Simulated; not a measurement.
Saddle point of C2H7FSi, singlet (C₂H₇FSi (C[SiH](C)F) → C₂H₆Si (C[Si]C) + HF; bonds formed: F2–H3; bonds broken: Si1–F2, Si1–H3), PBE0-D4/def2-TZVP structure:

| atom | x (Å) | y (Å) | z (Å) |
| --- | --- | --- | --- |
| Si1 | 0.7861 | -0.1783 | -0.2202 |
| F2 | 0.3611 | 0.4304 | -2.1213 |
| H3 | 1.3631 | 0.0548 | -1.8095 |
| C4 | 0.2477 | 1.3270 | 0.7613 |
| C5 | -0.5763 | -1.4381 | 0.0564 |
| H6 | 0.3200 | 1.1021 | 1.8317 |
| H7 | 0.8735 | 2.1973 | 0.5591 |
| H8 | -0.7960 | 1.5785 | 0.5476 |
| H9 | -0.5774 | -1.7451 | 1.1083 |
| H10 | -0.4469 | -2.3316 | -0.5554 |
| H11 | -1.5549 | -0.9970 | -0.1580 |

Energies are electronic, without zero-point energy. Barriers and step energies count from the start structure reached by relaxing down the imaginary mode; all methods use the PBE0-D4 structures, on which another method's saddle can fall below an end. Computed with an electronic-structure code (basis: def2-TZVPP, with def2-QZVPP for the basis limit); correlated methods freeze the cores. B3LYP uses VWN-RPA correlation. Extrapolation: Hartree–Fock as exp(−7.88 √X), correlation as X^−2.97.

```csv
method,barrier (kJ/mol),step energy (kJ/mol)
SPW92,?,335.9
PBE-D4,338.5,322.6
BLYP-D4,348.1,323.0
r2SCAN-D4,375.1,360.0
B97M-V,?,356.8
PBE0-D4,373.7,340.6
B3LYP-D4,376.6,339.2
r2SCAN0-D4,?,364.5
BHLYP-D4,416.0,360.1
CAM-B3LYP-D4,391.0,353.0
wB97X-V,394.3,356.7
wB97M-V,382.9,345.0
B2PLYP,389.0,348.0
PBE-QIDH,401.3,358.2
RPA on PBE,382.3,338.3
HF,469.1,372.2
MP2,399.3,357.8
CCSD,408.4,349.3
CCSD(T),394.1,345.8
```

(1) Fill in the withheld barriers. (An estimate is asked for; the value comes from the calculation.)

No T1 diagnostic of these runs exceeds 0.014. The restricted Hartree–Fock reference is unstable towards an unrestricted one at one or more of these structures.

Answers

(1) By the calculation: B97M-V 385.3; SPW92 331.8; r2SCAN0-D4 396.5 kJ/mol. Each is the energy of the saddle less that of the start structure, by the same method.

For comparison, the barrier by CCSD(T) at an estimated basis limit (MP2 extrapolated from triple and quadruple zeta, plus CCSD(T) − MP2 in triple zeta) is 394.4 kJ/mol.

Losses and insertions of silylenes and their heavier kin drive the gas-phase chemistry of silicon and germanium vapour deposition.

For scale, one of the runs: CCSD(T)/def2-TZVPP, 233 basis functions, launched by `dft run in.yaml --threads 4 --pin off --events-out ev --progress --plain --max-ram 9574MiB`. Time: 98 s of wall clock on 4 CPU threads of an Arm Neoverse V1; the host was shared. Peak host memory: 4.2 GiB.
